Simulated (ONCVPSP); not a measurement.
## Logarithmic derivatives: barium (Ba), ONCV

* Element: barium
* Generator: ONCVPSP 4.0.1
* Type: optimised norm-conserving Vanderbilt (ONCV)
* Functional: PBE
* Relativity: scalar-relativistic
* Frozen core: [Kr] 4d10
* Valence charge: 10
* Reference configuration: 5s2 5p6 6s1.75 6p0.25
* Partial waves: 5s+6s: rc 2.70 bohr, ncon 4, nbas 8, qcut 4.1 1/bohr, 3 projectors, debl 0.7 Ha; 5p+6p: rc 3.55 bohr, ncon 4, nbas 9, qcut 4.5 1/bohr, 2 projectors; d scattering state at 0.36 Ha: rc 3.05 bohr, ncon 3, nbas 6, qcut 3.8 1/bohr, 1 projector
* Local potential: polynomial inside 2.40 bohr (lpopt 5, dvloc0 0 Ha)
* Core correction: none

In the d channel the program set the typed energies aside and used 0.050 Ha.

The phase is arctan(r·R′/R) of the radial function R(r), unwrapped; energies in Ha, scanned from -3 to 5 Ha. A pole is an energy at which the radial function vanishes at the test radius. The pseudo phase is shifted by a multiple of π to meet the all-electron one at the reference energy, and phase errors are pseudo minus all-electron; the curves can meet again beyond the range given. Levels narrower than the energy grid can be missing from the lists of poles.

Task: For each channel, where are the poles, and over which energies does the pseudopotential scatter like the atom?

Result:

```
channel  radius (bohr)  reference energy (Ha)  poles, all-electron      poles, pseudo  unbroken range about the reference energy with phases within 0.05 rad  phase error 1 Ha above the reference energy (rad)
      s           2.74                  -0.12          -1.11, 2.35        -1.11, 2.35                                                              below 4.1                                             +0.000
      p           3.61                  -0.05    -0.65, 1.18, 3.94  -0.65, 1.17, 3.38                                                              below 1.9                                             -0.001
      d           3.09                   0.05           0.39, 3.07         0.39, 2.78                                                              below 1.1                                             -0.038
```

Phases in the s channel:

```csv
E (Ha),all-electron,pseudo
-2.98,1.360,1.360
-2.76,1.345,1.345
-2.54,1.325,1.325
-2.32,1.298,1.298
-2.10,1.258,1.258
-1.88,1.189,1.189
-1.66,1.024,1.024
-1.44,0.074,0.074
-1.22,-1.413,-1.413
-1.00,-1.653,-1.653
-0.78,-1.762,-1.762
-0.56,-1.853,-1.853
-0.34,-1.963,-1.963
-0.12,-2.135,-2.135
0.10,-2.475,-2.475
0.32,-3.176,-3.176
0.54,-3.892,-3.892
0.76,-4.242,-4.242
0.98,-4.411,-4.411
1.20,-4.508,-4.508
1.42,-4.571,-4.571
1.64,-4.616,-4.616
1.86,-4.652,-4.652
2.08,-4.681,-4.681
2.30,-4.707,-4.707
2.52,-4.731,-4.730
2.74,-4.755,-4.754
2.96,-4.780,-4.778
3.18,-4.808,-4.805
3.40,-4.843,-4.837
3.62,-4.888,-4.877
3.84,-4.955,-4.933
4.06,-5.070,-5.020
4.28,-5.322,-5.182
4.50,-6.045,-5.564
4.72,-7.036,-6.460
4.94,-7.418,-7.168
```

Run time: the ONCVPSP run behind this needed 6.7 s of wall time on one thread (processor not recorded).
